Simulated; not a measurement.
The numbers below are computed, except where a source is named.
Isoelectronic series with 67 electrons, all held in the configuration [Xe] 4f11 6s2, which need not be the ground one along the series. Code: a radial shooting solver on a logarithmic mesh with Libxc functionals. Model: Dirac Kohn-Sham, BLYP, spin-unpolarised, spherical densities, point nucleus; open shells fill j = l - 1/2 first. Total energies (hartree) and mean radii <r> (bohr):

ion,E (hartree),4f7/2,4f5/2
Ho,-12629.3656,0.8717,0.8471
Hf5+,-15089.9933,0.6080,0.6008
Ir10+,-17821.5462,0.4978,0.4922
Pb15+,-20837.0776,0.4276,0.4226
Fr20+,-24153.8544,0.3771,0.3724
U25+,-27793.9312,0.3384,0.3338
Bk30+,-31785.6936,0.3075,0.3030
No35+,-36166.4736,0.2822,0.2776
Bh40+,-40986.9765,0.2609,0.2562
Cn45+,-46319.2129,0.2428,0.2381
Ts50+,-52272.0325,0.2272,0.2223

Run times: 11 timed runs behind this took 0.2 to 0.34 s of wall time each (median 0.25 s), on one thread (processor not recorded).
